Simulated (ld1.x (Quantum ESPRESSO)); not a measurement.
# Pseudopotential generation for americium: PAW, revPBE, scalar-relativistic.

ld1.x (Quantum ESPRESSO) 7.5 input, shortened:

```
&input
   title='Am', zed=95., rel=1, dft='REVPBE', iswitch=3,
   config='[Rn] 5f7 6d0 7s2 7p0'
 /
 &inputp
   pseudotype=3, lpaw=.true., tm=.true., lloc=-2, rcloc=3.25,
   nlcc=.true., new_core_ps=.true., rcore=1.45,
   which_augfun='PSQ', rmatch_augfun_nc=.true.
 /
6
6S  1  0   2.00   0.00  1.95  2.70  0.0
7S  2  0   2.00   0.00  1.95  2.70  0.0
6P  2  1   6.00   0.00  2.65  3.00  0.0
7P  3  1   0.00   0.00  2.65  3.00  0.0
6D  3  2   0.00   0.00  3.70  4.45  0.0
6D  3  2   0.00   0.25  3.70  4.45  0.0
 &test
   configts(1)='6s2 6p6 6d0 7s2 7p0'
 /
```

Poles of the logarithmic derivatives, all-electron (AE) and pseudo (PS). s: poles at 0.0, 2.4 (AE) and 0.0, 2.4 (PS) Ry. p: poles at -1.7, 0.7, 3.4 (AE) and -1.7, 0.7, 3.3 (PS) Ry. d: poles at 0.1, 1.8, 4.8 (AE) and 0.1, 1.7, 4.9 (PS) Ry. Test radius 4.84 bohr.

- Cutoffs needed: 12 Ry and 18 Ry (the cutoffs (Ry, on a coarse ladder) from which the occupation-weighted sum of valence levels, in a spherical-Bessel basis at the reference potential, stays within 10 and 1 mRy of its value at 400 Ry)
- Ghost test: no extra level below or beside the all-electron valence levels (s, p, d, f tested) (spherical-Bessel basis up to 400 Ry, 20 bohr box)
- Configuration tests: test run stopped at test 1 of 7 (negative rho)
- Lowest eigenvalue of the overlap operator: 0.07 (p channel)
- Density cutoff estimated by the generator: 76 Ry

The run behind this took 2 s of wall time on one thread (processor not recorded).
